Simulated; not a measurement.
H2BFGe, SMILES `[BH2][Ge][F]` (charge 0, multiplicity 3).

Z-matrix (Å, degrees):
```
B
H 1 1.1825
H 1 1.1862 2 131.51
Ge 1 2.0418 2 116.22 3 179.98
F 4 1.7625 1 112.24 2 -179.97
```
Charge 0, spin multiplicity 3.

Give the CASSCF energy and the corrected energy for the program with frozen-core fic-MRCISD+Q@CASSCF(2e,2o)/cc-pVTZ // B3LYP-D3(BJ)/def2-TZVP.


```
Quantity                         Value
-----------------------  -------------
CASSCF energy            -2200.7005 Ha
corrected energy         -2201.2319 Ha
weight of the reference          0.892
```
